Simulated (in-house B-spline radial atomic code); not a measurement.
Inner levels of nobelium as electrons are removed. A shift is the extra binding of the orbital against the neutral atom ([Rn] 5f14 7s2). The density at the nucleus is averaged over the nuclear charge. Computed with a B-spline radial code for spherical atoms: Dirac-Hartree-Fock, average of the configuration, finite nuclei.

```csv
ion,configuration,shift of 3p1/2 (eV),shift of 4p1/2 (eV),shift of 2p3/2 (eV),radius of 3p1/2 (bohr),radius of 4p1/2 (bohr),radius of 2p3/2 (bohr),Σ<r²> (bohr²),change of density at nucleus (bohr⁻³)
No36+,[Kr] 4d10 4f14 5s2 5p4,1174.03,1129.38,1194.33,0.11675,0.26469,0.049745,5.3954,3200.6
No37+,[Kr] 4d10 4f14 5s2 5p3,1227.54,1179.13,1250.67,0.11674,0.26453,0.049742,5.0218,3241.4
No38+,[Kr] 4d10 4f14 5s2 5p2,1281.62,1229.33,1307.65,0.11672,0.26437,0.049739,4.6557,3274.4
No39+,[Kr] 4d10 4f14 5s2 5p1,1336.24,1279.97,1365.27,0.11671,0.2642,0.049737,4.2969,3299.5
No40+,[Kr] 4d10 4f14 5s2,?,?,?,?,?,?,?,?
No41+,[Kr] 4d10 4f14 5s1,1450.4,1385.72,1485.47,0.11668,0.26379,0.049731,3.646,-17531.9
No42+,[Kr] 4d10 4f14,1509.93,1440.81,1548.04,0.11666,0.26354,0.049727,3.3521,-38909.5
No43+,[Kr] 4d10 4f13,1600.51,1518.89,1638.5,0.11663,0.26267,0.049729,3.2226,-37721
No44+,[Kr] 4d10 4f12,1692.5,1597.87,1730.44,0.11659,0.26179,0.049731,3.0972,-36491.8
No45+,[Kr] 4d10 4f11,1785.88,1677.75,1823.87,0.11656,0.2609,0.049733,2.9758,-35221.8
No46+,[Kr] 4d10 4f10,?,?,?,?,?,?,?,?
No47+,[Kr] 4d10 4f9,1976.79,1840.14,2015.14,0.11649,0.25911,0.049736,2.7438,-32559.2
No48+,[Kr] 4d10 4f8,2074.3,1922.65,2112.98,0.11644,0.2582,0.049738,2.6331,-31166.5
No49+,[Kr] 4d10 4f7,2173.18,2006.02,2212.29,0.1164,0.25729,0.04974,2.5255,-29732.8
No50+,[Kr] 4d10 4f6,2273.42,2090.24,2313.07,0.11636,0.25637,0.049742,2.4212,-28258.3
No51+,[Kr] 4d10 4f5,?,?,?,?,?,?,?,?
No52+,[Kr] 4d10 4f4,2477.93,2261.23,2519,0.11626,0.25453,0.049745,2.2213,-25186
No53+,[Kr] 4d10 4f3,2582.2,2347.98,2624.16,0.11621,0.2536,0.049747,2.1255,-23588.1
No54+,[Kr] 4d10 4f2,2687.8,2435.56,2730.78,0.11615,0.25267,0.049749,2.0324,-21949.1
No55+,[Kr] 4d10 4f1,2794.72,2523.98,2838.85,0.1161,0.25174,0.04975,1.9419,-20269.2
No56+,[Kr] 4d10,2902.96,2613.21,2948.37,0.11604,0.25081,0.049752,1.8538,-18547.7
No57+,[Kr] 4d9,3007.69,2696.75,3062.68,0.11595,0.24999,0.049744,1.7548,-16235.2
```

Q: Fill in the row of No40+.

A: shift of 3p1/2 (eV): 1391.42; shift of 4p1/2 (eV): 1331.05; shift of 2p3/2 (eV): 1423.53; radius of 3p1/2 (bohr): 0.1167; radius of 4p1/2 (bohr): 0.26403; radius of 2p3/2 (bohr): 0.049734; Σ<r²> (bohr²): 3.9451; change of density at nucleus (bohr⁻³): 3316.2.

Q: Fill in the row of No46+.

A: shift of 3p1/2 (eV): 1880.64; shift of 4p1/2 (eV): 1758.51; shift of 2p3/2 (eV): 1918.77; radius of 3p1/2 (bohr): 0.11652; radius of 4p1/2 (bohr): 0.26001; radius of 2p3/2 (bohr): 0.049734; Σ<r²> (bohr²): 2.858; change of density at nucleus (bohr⁻³): -33911.

Q: Fill in the row of No51+.

A: shift of 3p1/2 (eV): 2375; shift of 4p1/2 (eV): 2175.31; shift of 2p3/2 (eV): 2415.3; radius of 3p1/2 (bohr): 0.11631; radius of 4p1/2 (bohr): 0.25545; radius of 2p3/2 (bohr): 0.049743; Σ<r²> (bohr²): 2.3198; change of density at nucleus (bohr⁻³): -26742.6.

Cost: 23 timed runs behind this took 0.56 to 2.5 s of wall time each (median 0.87 s), on one thread (processor not recorded).
